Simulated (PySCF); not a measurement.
All values below come from TPSSh-D3(BJ)/def2-TZVP // PBE-D3(BJ)/def2-SVP (PySCF). Gas-phase values, no solvent. One relaxed conformer stands for a flexible species; it need not be the lowest. 

Reference species: [Au(CO)(H)] (neutral, multiplicity 1).

```
Property                                                         Value
------------------------------------------------------------  --------
mean distance from the central atom to its bonded neighbours   1.798 Å
HOMO–LUMO gap                                                  4.57 eV
HOMO                                                          -7.24 eV
coordination number                                                  2
```

After one change: the mean distance from the central atom to its bonded neighbours rises by 0.128 Å; the HOMO–LUMO gap decreases by 0.05 eV; the HOMO rises by 1.11 eV; the coordination number hardly moves.

**Question.** What was changed between the two runs? The new species is one of these.
A. [Au(H2O)(H)]
B. [Au(H2O)(OH)]
C. [Au(CNH)(OH)]
D. [Au(H2O)(CN)]

**Answer.** C, [Au(CNH)(OH)]
